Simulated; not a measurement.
Reactions of FH$_{6}$NOSiSn, SMILES `[NH2][SnH]([OH])[SiH2]F`.

Computed with an electronic-structure code on PBE0-D4/def2-TZVP structures; ΔE is electronic, products minus reactants. CCSD(T)/CBS adds triple-zeta CCSD(T) − MP2 to the extrapolated MP2 energy (def2 sets, frozen cores). This one scheme is used for every species, atoms too. DFT in def2-TZVPP. Open shells (•) are unrestricted, without spin–orbit coupling. Spin–orbit coupling would lower the free atoms: a little for F, O, Si; strongly for Sn. Elements past krypton have def2 core potentials. For I, Sn, Te outer-core shells are correlated without core-valence functions, so the limit isn't a true one: a few kJ/mol of doubt a bond, and 10 to 20 or more in all where bonds break to atoms. One conformer a species, not always the lowest.

```
                                                                             reaction  ωB97X-V (kJ/mol)  PBE-D4 (kJ/mol)  B2PLYP (kJ/mol)  r2SCAN-D4 (kJ/mol)  CCSD(T)/CBS(def2) (kJ/mol)
                              `[NH2][SnH]([OH])[SiH2]F` → `[NH2][Sn][OH]` + `F[SiH3]`               -18              -28              -48                 -25                         -26
                             `[NH2][SnH]([OH])[SiH2]F` → `[NH2][SnH2][OH]` + `F[SiH]`               229              229              216                 243                         224
                          `[NH2][SnH]([OH])[SiH2]F` → F• + 6 H• + N• + O• + Si• + Sn•              3529             3531             3450                3485                        3538
                               `[NH2][SnH]([OH])[SiH2]F` → `[NH2][SnH]([F])[O][SiH3]`               -36              -15              -34                 -30                         -34
               `[NH2][SnH]([OH])[SiH2]F` + `PS` → `[NH2][SnH]([OH])[SH]` + `F[SiH2]P`               -69              -63              -69                 -72                         -72
       `[NH2][SnH]([OH])[SiH2]F` + `O=COCI` → `F[SiH2]OCI` + `[NH2][SnH]([OH])[CH]=O`               -27              -16              -35                 -26                         -39
                `[NH2][SnH]([OH])[SiH2]F` + CH₄ → `[CH3][SnH]([NH2])[OH]` + `F[SiH3]`                30               44               29                  37                          25
`[NH2][SnH]([OH])[SiH2]F` + `C=C(Cl)[TeH]` → `[OH][SnH]([Cl])[SiH2]F` + `C=C(N)[TeH]`              -123             -123             -121                -128                        -115
       `[NH2][SnH]([OH])[SiH2]F` + `B[SiH2]N` → `B[SiH2]N[SiH2]F` + `[NH2][SnH2][OH]`               -59              -44              -54                 -57                         -57
                 `[NH2][SnH]([OH])[SiH2]F` + H₂S → `[NH2][SnH]([OH])[SH]` + `F[SiH3]`               -53              -44              -56                 -53                         -56
```

Largest T1 diagnostic: 0.017, for `[NH2][Sn][OH]`.

Wall-clock times of runs on species here (3 to 12 atoms): PBE-D4/def2-TZVPP single point (20 runs), 0.2 to 4.1 s each on 2 to 4 threads; PBE0-D4/def2-TZVPP single point (20 runs), 0.25 to 5.5 s each on 2 to 4 threads; r2SCAN-D4/def2-TZVPP single point (20 runs), 0.45 to 7.5 s each on 2 to 4 threads; PBE0-D4/def2-TZVP relaxation (20 runs), 0.6 s to 2.1 min each on 2 to 4 threads, plus one NVIDIA H100 GPU for 2 of the runs; CCSD(T)/def2-TZVPP single point (20 runs), 0.3 s to 4.5 min each on 2 to 4 threads, plus one NVIDIA H100 GPU for 2 of the runs; PBE0-D4/def2-TZVP vibrational analysis (14 runs), 1.7 s to 2.9 min each on 2 to 4 threads. They ran on various AMD EPYC, Arm Neoverse and Intel Xeon processors (where recorded). Some hosts and some GPUs were shared, so the times are rough. The program was a development build.
